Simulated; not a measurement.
Born–Oppenheimer molecular dynamics of C2H7NOSi (12 atoms, charge 0, multiplicity 1). It starts from a relaxed structure.

Theory: RKS B3LYP-D4/STO-3G.

```json
{
  "ensemble": "NVT, Nosé–Hoover chain",
  "time step": "0.5 fs",
  "steps asked": "393",
  "set temperature": "300 K",
  "thermostat": "time constant 100 fs, chain length 3 (defaults)",
  "seed": "152452"
}
```

First frame:

```xyz
12
Properties=species:S:1:pos:R:3
N -0.729 1.296 -0.026
C -0.077 -0.066 -0.074
Si 1.488 -0.517 0.798
C -0.859 -0.862 -0.866
O -2.000 -0.320 -1.427
H -0.047 2.032 -0.360
H -0.929 1.563 0.977
H 1.808 -1.897 0.519
H 1.353 -0.337 2.227
H 2.582 0.325 0.361
H -0.655 -1.920 -1.101
H -1.856 0.648 -0.993
```

Q: What does the run give?

A: The run went to its last step.

| Quantity | Value |
| --- | --- |
| steps done | 393 |
| time covered | 196.5 fs |
| mean temperature over the second half | 203 K |
| spread of the potential energy over the second half | 5.5 meV per atom |
| mean potential energy of the second half above the start | 25.2 meV per atom |

The conserved energy stayed within 0.31 meV per atom of its start (net change 0.23 meV per atom), so the integration is sound. The mean temperature of the second half is 32 % below the set value. A run of 0.2 ps of so small a system gives no equilibrium averages. Limits of this set-up: minimal basis.

Q: What happens to the structure?

A: The same pairs are bonded in the first frame and the last. Pairs count as bonded within 1.25 times the sum of covalent radii (0.12 Å more for H–H). This is one draw of velocities; another would differ in detail.

Q: How do temperature and energy run in time?

A: 
| time (fs) | T (K) | potential energy less start (eV) | conserved less start (meV/atom) |
| --- | --- | --- | --- |
| 0.0 | 300 | 0.000 | 0.00 |
| 6.5 | 146 | 0.200 | 0.09 |
| 13.0 | 219 | 0.106 | 0.06 |
| 19.5 | 147 | 0.203 | 0.12 |
| 26.0 | 175 | 0.168 | 0.10 |
| 32.5 | 154 | 0.200 | 0.13 |
| 39.0 | 128 | 0.239 | 0.17 |
| 45.5 | 149 | 0.217 | 0.18 |
| 52.0 | 84 | 0.307 | 0.20 |
| 58.5 | 164 | 0.211 | 0.17 |
| 65.0 | 97 | 0.308 | 0.24 |
| 71.5 | 156 | 0.239 | 0.21 |
| 78.0 | 111 | 0.310 | 0.24 |
| 84.5 | 162 | 0.253 | 0.19 |
| 91.0 | 174 | 0.251 | 0.16 |
| 97.5 | 149 | 0.295 | 0.20 |
| 104.0 | 189 | 0.255 | 0.16 |
| 110.5 | 163 | 0.299 | 0.15 |
| 117.0 | 250 | 0.197 | 0.09 |
| 123.5 | 174 | 0.307 | 0.16 |
| 130.0 | 281 | 0.178 | 0.10 |
| 136.5 | 200 | 0.294 | 0.15 |
| 143.0 | 285 | 0.192 | 0.11 |
| 149.5 | 174 | 0.345 | 0.15 |
| 156.0 | 326 | 0.156 | 0.14 |
| 162.5 | 161 | 0.380 | 0.22 |
| 169.0 | 252 | 0.268 | 0.20 |
| 175.5 | 191 | 0.356 | 0.22 |
| 182.0 | 156 | 0.408 | 0.29 |
| 188.5 | 167 | 0.401 | 0.27 |
| 195.0 | 178 | 0.393 | 0.27 |

Time of the run: 12 min on 1 thread of Arm Neoverse V1, on a shared host, peak memory 0.2 GiB.
